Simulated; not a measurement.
The ruthenium ion Ru4+, 40 electrons, occupied as [Kr] 4d3 5s1 (not the ground configuration). All-electron calculation, scalar-relativistic Kohn-Sham, PBEsol, spin-polarised, spherical densities, finite nucleus; open shells are filled with parallel spins first (spin-orbit coupling, left out, can overturn this in heavy ions); Fermi nuclear charge, rms radius 4.4809 fm. Program: a radial shooting solver on a logarithmic mesh with Libxc functionals.

X-ray form factor f0, the Fourier transform of the density (f0(0) = 40):

sin(theta)/lambda (1/angstrom)  f0 (electrons)
0.05                                    39.534
0.1                                     38.238
0.15                                    36.360
0.2                                     34.186
0.25                                    31.947
0.3                                     29.789
0.4                                     25.970
0.5                                     22.903
0.6                                     20.490
0.8                                     16.857
1                                       13.909
1.25                                    10.804
1.5                                      8.512
2                                        6.094

Cost: the calculation behind this took 0.24 s (wall time) on one thread (processor not recorded).
